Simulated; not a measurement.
Reactions of C6H8, SMILES `C=C(C)C#CC`.

Program: an electronic-structure code. Geometries: PBE0-D4/def2-TZVP. ΔE: electronic, gas phase. CBS: MP2 limit from def2 TZ/QZ plus the TZ coupled-cluster correction, frozen cores. This one scheme is used for every species. Triplets are unrestricted, without spin–orbit coupling. For Ge, Se outer-core shells are correlated without core-valence functions, which leaves a few kJ/mol of doubt a bond. Scalar relativity is left out up to krypton. One conformer a species, not always the lowest.

Task: Order these by ΔE at CCSD(T)/CBS, lowest first. (An estimate is asked.)
A. `C=C(C)C#CC` → `C#CC(=C)C` + `[CH2]` (triplet)
B. `C=C(C)C#CC` + `[OH][GeH3]` → `CC#C[O][GeH3]` + propene
C. `C=C(C)C#CC` → `CC1=CCC=C1`
D. `C=C(C)C#CC` + H₂ → `C#CC(=C)C` + CH₄
E. `C=C(C)C#CC` + `OC1NCS1` → `CN1CSC1O` + `C#CC(=C)C`
F. `C=C(C)C#CC` + H₂Se → `C=C(C)[SeH]` + `C#CC`
G. `C=C(C)C#CC` → `C=C1CCC1=C`
H. `C=C(C)C#CC` + H–F → `C=C(F)C#CC` + CH₄

Result: C (-118.7 kJ/mol), D (-47.3 kJ/mol), G (-4.0 kJ/mol), E (+12.1 kJ/mol), F (+28.8 kJ/mol), H (+46.3 kJ/mol), B (+86.5 kJ/mol), A (+455.9 kJ/mol).

Largest T1 diagnostic: 0.012, for `CC#C[O][GeH3]`.

Wall times of runs on species here: PBE0-D4/def2-TZVP vibrational analysis (12 runs), 0.15 s to 4.5 min each. They ran on 2 to 4 threads of various AMD EPYC, Arm Neoverse and Intel Xeon processors (where recorded), plus one NVIDIA H100 GPU for one of the runs. Some shared hosts and GPUs; development build.
